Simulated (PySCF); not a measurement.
Relatives of isoprene: gas-phase deprotonation enthalpies (298 K, kJ/mol) at the best site tried

These are calculated values, ωB97X-D3(BJ)/ma-def2-TZVP in PySCF (grid level 2) at geometries from PBE0-D3(BJ)/ma-def2-SVP. Enthalpies at 298.15 K use unscaled PBE0-D3(BJ)/ma-def2-SVP harmonic frequencies.

Starting point: isoprene, `C=CC(=C)C` (C5H8), 1643 (`C=CC(=C)[CH2-]`).

| molecule | value | change | site or products |
| --- | --- | --- | --- |
| 2-fluoropropene, `C=C(C)F` (C3H5F) | 1613 | -30 | `C=C([CH2-])F` |
| `BC(=C)C` (C3H7B) | 1629 | -14 | `BC(=C)[CH2-]` |

Gas phase, one low conformer a species, no spin-orbit coupling; the best conformer of a species may have been missed, which can turn small differences round.

**Question.** How does the value change on going from the starting point to methyl vinyl ketone, `C=CC(C)=O` (C4H6O)?

**Answer.** It falls by 105 to 1538 (`C=CC([CH2-])=O`).

Run times: 4 timed runs behind this (inputs of 9 to 13 atoms) took 2.9 to 22 min of wall time each, on one thread of various AMD EPYC and Arm Neoverse processors. The hosts were shared, so the times are rough.
